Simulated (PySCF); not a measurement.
# Deuteron quadrupole couplings in `C=C[P@@H+](CC)C(F)=C(F)F`

C6H9F3P (charge +1).
Z-matrix (Å and degrees, PBE0-D3(BJ)/def2-SVP geometry), rows numbered from 1:
```
C 
C   1  1.3370
P   2  1.7791  1  121.82
C   3  1.8060  2  113.58  1   122.34
C   4  1.5228  3  112.84  2   -58.26
C   3  1.7958  2  112.14  1  -116.97
F   6  1.3273  3  116.59  2  -113.23
C   6  1.3435  3  122.30  2    66.59
F   8  1.2800  6  124.98  3   179.85
F   8  1.2979  6  120.90  3     0.12
H   1  1.0944  2  120.46  3   179.63
H   1  1.0952  2  122.88  3    -0.15
H   2  1.0966  1  122.20  3  -179.16
H   3  1.4136  2  106.23  1     1.45
H   4  1.1034  3  105.77  2    65.29
H   4  1.1032  3  105.81  2   178.18
H   5  1.0999  4  111.92  3   -61.93
H   5  1.0988  4  108.99  3   179.28
H   5  1.0996  4  112.04  3    60.30
```

Level: PBE0/pcSseg-1 (PySCF, non-relativistic); Q(2H) = 0.00286 b; rigid geometry, the same for H and D, with no vibrational averaging.

Task: Rank these positions by the coupling χzz of a deuteron there, largest first.
A. H12 (vinylic hydrogen)
B. H16 (methylene hydrogen)
C. H14 (P–H hydrogen)

Result: A (195 kHz), B (185 kHz), C (110 kHz).

Task: What are Vzz, η and χzz (234.96 MHz × Q × Vzz) at all hydrogens?

Result: 
```tsv
atom	bonded to	bond length (Å)	Vzz (au)	η	χzz (kHz)
H11	C1	1.094	0.2912	0.02	196
H12	C1	1.095	0.2909	0.04	195
H13	C2	1.097	0.2913	0.09	196
H14	P3	1.414	0.1635	0.02	110
H15	C4	1.103	0.2753	0.06	185
H16	C4	1.103	0.2754	0.06	185
H17	C5	1.100	0.2857	0.05	192
H18	C5	1.099	0.2873	0.04	193
H19	C5	1.100	0.2858	0.05	192
```

Task: Average by the element that carries the hydrogen.

Result: on C: 192 kHz over 8 positions, mean bond length 1.099 Å; on P: 110 kHz over 1 position, mean bond length 1.414 Å.

Task: How does χzz go with the bond length over the 8 C–H bonds?

Result: A straight-line fit has a slope of -12.5 kHz for each 0.01 Å, with a correlation coefficient of -0.95, over lengths from 1.094 to 1.103 Å. The longer bonds have the smaller couplings here.

Task: A static deuteron (I = 1) shows a doublet split by (3/2)χ, (3/4)χ(1 + η) and (3/4)χ(1 − η) with the field along z, y and x of the gradient. What are these for H13?

Result: With |χ| = 195.7 kHz and η = 0.095: 294, 161 and 133 kHz, to first order and without motion.

Geometry: PBE0-D3(BJ)/def2-SVP, one conformer, isolated ion. With so small a basis the couplings can be 20 % off.

Timing: the PBE0/pcSseg-1 NMR shielding run behind this (19 atoms in its input) needed 51 s of wall time on one thread of Arm Neoverse V1, with a peak memory of 1 GiB. The host was shared, so the time is rough.
